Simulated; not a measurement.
Reactions of `NC(F)[SiH3]`.

Program: an electronic-structure code. Geometries: PBE0-D4/def2-TZVP. ΔE: electronic, gas phase. CCSD(T)/CBS adds triple-zeta CCSD(T) − MP2 to the extrapolated MP2 energy (def2 sets, frozen cores). This one scheme is used for every species, atoms too. Double bonds are as drawn, so ΔE can hold a change between cis and trans. Functionals use def2-TZVPP. B3LYP here is the variant with VWN-RPA as its local correlation; programs differ in this. Open shells (•) are unrestricted, without spin–orbit coupling. Spin–orbit coupling would lower the free atoms: a little for C, F, Si. Elements past krypton have def2 core potentials. For Br, Ge, Te outer-core shells are correlated without core-valence functions, so the limit isn't a true one: a few kJ/mol of doubt a bond, and 10 to 20 or more in all where bonds break to atoms. Scalar relativity is left out up to krypton. Each species was taken in one conformer, which may not be the lowest.

```json
{"reaction": "`NC(F)[SiH3]` + `[OH][GeH]([F])[SH]` → `[OH][GeH]([F])[S][SiH3]` + `NCF`", "CCSD(T)/CBS(def2) (kJ/mol)": "-90"}
{"reaction": "`NC(F)[SiH3]` + `C/C(N)=C\\[SiH3]` → `C[SiH2]C(N)F` + `N/C=C/[SiH3]`", "CCSD(T)/CBS(def2) (kJ/mol)": "?"}
{"reaction": "`NC(F)[SiH3]` + `C[Si](F)(F)C=O` → `O=C[Si](F)(F)[SiH3]` + `CC(N)F`", "CCSD(T)/CBS(def2) (kJ/mol)": "19"}
{"reaction": "`NC(F)[SiH3]` + `ClC[TeH]` → `[SiH3][Te]CCl` + `NCF`", "CCSD(T)/CBS(def2) (kJ/mol)": "-87"}
{"reaction": "`NC(F)[SiH3]` + `CC1(O)C[SiH2]1` → `NC(F)[SiH2]O` + `CC1C[SiH2]1`", "CCSD(T)/CBS(def2) (kJ/mol)": "?"}
{"reaction": "`NC(F)[SiH3]` → C• + F• + 6 H• + N• + Si•", "CCSD(T)/CBS(def2) (kJ/mol)": "3363"}
{"reaction": "`NC(F)[SiH3]` + `C[Si](O)(O)Br` → `O[Si](O)([SiH3])Br` + `CC(N)F`", "CCSD(T)/CBS(def2) (kJ/mol)": "13"}
{"reaction": "`NC(F)[SiH3]` + CH₃SH → `CSC(N)F` + SiH₄", "CCSD(T)/CBS(def2) (kJ/mol)": "7"}
{"reaction": "`NC(F)[SiH3]` + `C[Si](F)(S)S` → `C[Si](F)([SiH3])S` + `NC(F)S`", "CCSD(T)/CBS(def2) (kJ/mol)": "102"}
{"reaction": "`NC(F)[SiH3]` + H₂Te → `NC(F)[TeH]` + SiH₄", "CCSD(T)/CBS(def2) (kJ/mol)": "?"}
```

Fill in the missing values. (Best estimate.)

The calculation gave: `NC(F)[SiH3]` + `C/C(N)=C\[SiH3]` → `C[SiH2]C(N)F` + `N/C=C/[SiH3]`: -32.9 kJ/mol; `NC(F)[SiH3]` + `CC1(O)C[SiH2]1` → `NC(F)[SiH2]O` + `CC1C[SiH2]1`: -171.1 kJ/mol; `NC(F)[SiH3]` + H₂Te → `NC(F)[TeH]` + SiH₄: +28.8 kJ/mol.

Largest T1 diagnostic: 0.014, for `O=C[Si](F)(F)[SiH3]`.

Wall-clock times of runs on species here (3 to 14 atoms): PBE0-D4/def2-TZVPP single point (25 runs), 0.25 to 5.5 s each on 2 to 4 threads; PBE0-D4/def2-TZVP relaxation (25 runs), 1.4 to 85 s each on 2 to 4 threads, plus one NVIDIA H100 GPU for one of the runs; PBE0-D4/def2-TZVP vibrational analysis (17 runs), 1.5 s to 4.8 min each on 2 to 4 threads, plus one NVIDIA H100 GPU for one of the runs; CCSD(T)/def2-TZVPP single point (25 runs), 0.75 s to 9.5 min each on 2 to 4 threads, plus one NVIDIA H100 GPU for one of the runs. They ran on various AMD EPYC, Arm Neoverse and Intel Xeon processors (where recorded). Some hosts and some GPUs were shared with other jobs. The program was a development build.
